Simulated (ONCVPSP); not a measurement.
## Configuration tests for W (ONCV)

- Element: tungsten
- Generator: ONCVPSP 4.0.1
- Type: optimised norm-conserving Vanderbilt (ONCV)
- Functional: LDA (Perdew-Wang 92)
- Relativity: fully relativistic
- Frozen core: [Kr] 4d10 4f14
- Valence charge: 14
- Reference configuration: 5s2 5p6 5d4 6s1.5 6p0.5
- Partial waves: 5s+6s: rc 1.50 bohr, ncon 4, nbas 7, qcut 7.7 1/bohr, 2 projectors; 5p+6p: rc 1.70 bohr, ncon 3, nbas 7, qcut 8 1/bohr, 2 projectors; 5d: rc 2.10 bohr, ncon 4, nbas 9, qcut 9.1 1/bohr, 2 projectors, debl 3.5 Ha
- Local potential: polynomial inside 1.25 bohr (lpopt 5, dvloc0 0 Ha)
- Core correction: none

Open shells are filled in proportion to 2j + 1.

Energies are relative to the spin-unpolarised reference configuration 5s2 5p6 5d4 6s1.5 6p0.5; without spin polarisation the order of configurations can differ from experiment.

```csv
valence configuration,charge,ΔE all-electron (eV),error AE − PS (meV)
5s2 5p6 5d4 6s2 6p0,0,-2.230,0.0
5s2 5p6 5d4 6s1 6p0,+1,6.898,+0.5
5s2 5p6 5d4 6s0 6p0,+2,22.916,+3.8
5s2 5p6 5d4 6s1 6p1,0,2.300,+0.2
```

Levels in the configuration 5s2 5p6 5d4 6s2 6p0:

```tsv
level	all-electron (eV)	pseudo (eV)
5s j=1/2	-79.113	-79.111
5p j=3/2	-40.614	-40.613
5p j=1/2	-50.538	-50.536
5d j=5/2	-4.398	-4.398
5d j=3/2	-5.134	-5.134
6s j=1/2	-5.906	-5.906
```

The ONCVPSP run behind this took 6.6 s of wall time on one thread (processor not recorded).
